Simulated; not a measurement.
Question: Species: the polonium ion Po+. Configuration: [Hg] 6p3 (the NIST ground configuration). All-electron calculation, Dirac Kohn-Sham, LDA (Slater exchange, Perdew-Wang correlation), spin-unpolarised, spherical densities, point nucleus; open shells fill j = l - 1/2 first. Program: a radial shooting solver on a logarithmic mesh with Libxc functionals. Some entries of the table are withheld. Estimate them.

orbital,occ.,eigenvalue (hartree),r(max) (bohr),<1/r> (bohr^-1)
1s1/2,2,-3419.532,(1),(2)
2s1/2,2,-616.8707,0.05549,26.14
2p1/2,2,-593.0504,0.04041,26.07
2p3/2,4,-502.8510,0.04837,20.52
3s1/2,2,-149.8919,(3),9.572
3p1/2,2,-139.1094,0.1453,9.480
3p3/2,4,-118.8474,0.1613,8.021
3d3/2,4,-101.2090,0.1249,7.925
3d5/2,6,-96.92831,0.1293,7.606
4s1/2,2,-35.04439,0.3501,4.077
4p1/2,2,-30.33868,0.3472,3.967
4p3/2,4,-25.30227,0.3796,3.460
4d3/2,4,-17.65542,0.3697,3.269
4d5/2,6,-16.71584,0.3794,3.156
4f5/2,6,-6.75853,(4),2.836
5s1/2,2,-6.58808,0.7532,1.724
4f7/2,8,-6.53869,(5),2.794
5p1/2,2,-4.92607,0.7858,1.604
5p3/2,4,-3.91904,0.8617,1.417
5d3/2,4,-1.58153,0.9820,1.145
5d5/2,6,-1.45418,1.012,1.102
6s1/2,2,-0.90592,1.779,(6)
6p1/2,2,-0.54614,2.057,0.5293
6p3/2,1,-0.44329,2.322,0.4625
7s1/2,0,-0.18511,(7),0.2422
6d3/2,0,-0.12670,3.932,0.2563
6d5/2,0,-0.12211,4.062,0.2484
5f5/2,0,-0.03462,12.49,0.08440
5f7/2,0,-0.03461,12.50,0.08431

Answer: 
(1) 1s1/2 r(max) (bohr): 0.009476
(2) 1s1/2 <1/r> (bohr^-1): 105.3
(3) 3s1/2 r(max) (bohr): 0.1562
(4) 4f5/2 r(max) (bohr): 0.3320
(5) 4f7/2 r(max) (bohr): 0.3364
(6) 6s1/2 <1/r> (bohr^-1): 0.6400
(7) 7s1/2 r(max) (bohr): 4.669

The calculation behind this took 0.17 s of wall time on one thread (processor not recorded).
